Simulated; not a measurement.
Input (wB97X/def2-TZVPD):

Input:
```yaml
crystal:
  periodic: [false, false, false]
  atoms:
    - {symbol: Al, position_ang: [-0.08487950, -0.01304734, 0.03990889]}
    - {symbol: H, position_ang: [1.05809656, -0.36792410, 1.15641379]}
    - {symbol: H, position_ang: [0.01896754, 1.55260936, -0.42576253]}
    - {symbol: H, position_ang: [0.02636943, -1.01506980, -1.24946679]}
basis:
  gaussian:
    orbitals: def2-TZVPD
hamiltonian:
  xc: {name: wB97X}
```

End of the output:

```
WARN dft: RAYON_NUM_THREADS=1 ignored (pool sized by the plan → 1); use --threads N
Functional definition: wB97X
integrals: 0.02 GiB planned
426 factors; their error is unknown
integrals: 0.05 GiB planned
189 factors; integrals over basis functions are off by at most 1.3e-5 eV
mean field: 0.18 GiB planned
mean field evaluation 1: about -6643.8250 eV, gradient 9.8e0 eV
mean field evaluation 2: about -6644.2051 eV, gradient 2.5e0 eV
mean field evaluation 4: about -6644.2243 eV, gradient 2.1e-1 eV
mean field evaluation 8: about -6644.2301 eV, gradient 7.0e-3 eV
mean field -6644.23014041 eV, -244.1709540389 hartree, gradient 1.5e-5 eV, S^2 0.000000; 0 other end points of the search recorded, 0 dependent functions left out
reference -6644.23010853 eV, -244.1709528676 hartree; 8, 8 occupied and 62, 62 virtual orbitals, 426 factors
Total energy: -6644.23010853 eV, -244.1709528676 hartree
```
